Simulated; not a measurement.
Reactions of CH5FGaNO, SMILES `C[O][Ga]([NH2])[F]`.

Calculated with an electronic-structure code (gas phase, PBE0-D4/def2-TZVP geometries, no zero-point term in ΔE). CCSD(T)/CBS adds triple-zeta CCSD(T) − MP2 to the extrapolated MP2 energy (def2 sets, frozen cores). This one scheme is used for every species. Functionals use def2-TZVPP. Elements past krypton have def2 core potentials. For Br, Ga, Mo outer-core shells are correlated without core-valence functions, which leaves a few kJ/mol of doubt a bond. Scalar relativity is left out up to krypton. One conformer a species, not always the lowest.

| reaction | CCSD(T)/CBS(def2) (kcal/mol) |
| --- | --- |
| `C[O][Ga]([NH2])[F]` + `[O]=[Mo](=[O])([F])[F]` → `C[O][Ga]([F])[F]` + `[NH2][Mo](=[O])(=[O])[F]` | 2.4 |
| `C[O][Ga]([NH2])[F]` + H–F → `[NH2][Ga]([F])[F]` + CH₃OH | -5.4 |
| `C[O][Ga]([NH2])[F]` + `NC1(F)BN1` → `[NH2][Ga]([F])[C]1(F)BN1` + `CON` | 57.1 |
| `C[O][Ga]([NH2])[F]` + `CBCN` → `[NH2][Ga]([NH2])[F]` + `CBCOC` | ? |
| `C[O][Ga]([NH2])[F]` + CH₄ → `C[O][Ga]([CH3])[F]` + NH₃ | ? |
| `C[O][Ga]([NH2])[F]` + `FB(Br)Br` → `[NH2][Ga]([F])[F]` + `COB(Br)Br` | -8.6 |

(1) Fill in the missing values. (Best estimate.)

Largest T1 diagnostic: 0.025, for `[O]=[Mo](=[O])([F])[F]`.

Results:

(1) The calculation gave: `C[O][Ga]([NH2])[F]` + `CBCN` → `[NH2][Ga]([NH2])[F]` + `CBCOC`: +1.2 kcal/mol; `C[O][Ga]([NH2])[F]` + CH₄ → `C[O][Ga]([CH3])[F]` + NH₃: +10.0 kcal/mol.

Wall-clock times of runs on species here: PBE0-D4/def2-TZVP vibrational analysis (16 runs), 1.2 s to 5.2 min each. They ran on 2 to 4 threads of various AMD EPYC, Arm Neoverse and Intel Xeon processors (where recorded), plus one NVIDIA H100 GPU for 2 of the runs. Some shared hosts and GPUs; development build.
